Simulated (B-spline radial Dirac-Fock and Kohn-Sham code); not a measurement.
# Magnetic form factor of the 3d shell of Mt⁹⁰⁺

System: meitnerium as Mt⁹⁰⁺, [Ar] 3d1 (predicted ground configuration).

The run's input, task.json:

```json
{"items": [{
  "Z": 109,
  "q": 90,
  "cfg": [[1, 0, 2], [2, 0, 2], [2, 1, 6], [3, 0, 2], [3, 1, 6], [3, 2, 1]],
  "A": 277,
  "rrms": 6.0196,
  "do": ["scatter"],
  "s": [0.0, 0.05, 0.1, 0.15, 0.2, 0.25, 0.3, 0.35, 0.4, 0.45, 0.5, 0.6, 0.7, 0.8, 0.9, 1.0, 1.1, 1.2, 1.4, 1.6, 1.8, 2.0, 2.5, 3.0, 3.5, 4.0, 5.0, 6.0],
  "pz": [0, 0.1, 0.2, 0.3, 0.4, 0.5, 0.6, 0.8, 1.0, 1.2, 1.4, 1.6, 1.8, 2.0, 2.5, 3.0, 4.0, 5.0, 7.0, 10.0, 15.0, 20.0, 30.0, 40.0, 60.0, 100.0],
  "hv_scatter": [2000, 5000, 8047.8, 10000, 17479.3, 20000, 200000, 1000000]
}]}
```

Launch: `python xray_run.py task.json out`

These are calculated numbers from a radial atomic solver; the model is Dirac-Fock orbitals of the configuration average with a finite nucleus. ⟨j_K⟩ is the integral of the 3d radial density with the spherical Bessel function j_K(4πsr), s = sin θ/λ.

| s (Å⁻¹) | ⟨j0⟩ | ⟨j2⟩ | ⟨j4⟩ |
| --- | --- | --- | --- |
| 0 | 1.0000 | 0.0000 | 0.0000 |
| 0.05 | 0.9998 | 0.0001 | 0.0000 |
| 0.1 | 0.9991 | 0.0004 | 0.0000 |
| 0.15 | 0.9980 | 0.0008 | 0.0000 |
| 0.2 | 0.9964 | 0.0015 | 0.0000 |
| 0.25 | 0.9943 | 0.0023 | 0.0000 |
| 0.3 | 0.9918 | 0.0033 | 0.0000 |
| 0.35 | 0.9889 | 0.0044 | 0.0000 |
| 0.4 | 0.9855 | 0.0058 | 0.0000 |
| 0.45 | 0.9817 | 0.0073 | 0.0000 |
| 0.5 | 0.9775 | 0.0090 | 0.0000 |
| 0.6 | 0.9678 | 0.0128 | 0.0001 |
| 0.7 | 0.9564 | 0.0173 | 0.0001 |
| 0.8 | 0.9434 | 0.0224 | 0.0002 |
| 0.9 | 0.9289 | 0.0280 | 0.0003 |
| 1 | 0.9130 | 0.0341 | 0.0005 |
| 1.1 | 0.8957 | 0.0408 | 0.0007 |
| 1.2 | 0.8771 | 0.0478 | 0.0010 |
| 1.4 | 0.8365 | 0.0629 | 0.0018 |
| 1.6 | 0.7920 | 0.0791 | 0.0029 |

Radial moments of the shell: ⟨r²⟩ = 0.01235, ⟨r⁴⟩ = 0.0002543, ⟨r⁶⟩ = 7.850e-06 in powers of bohr.
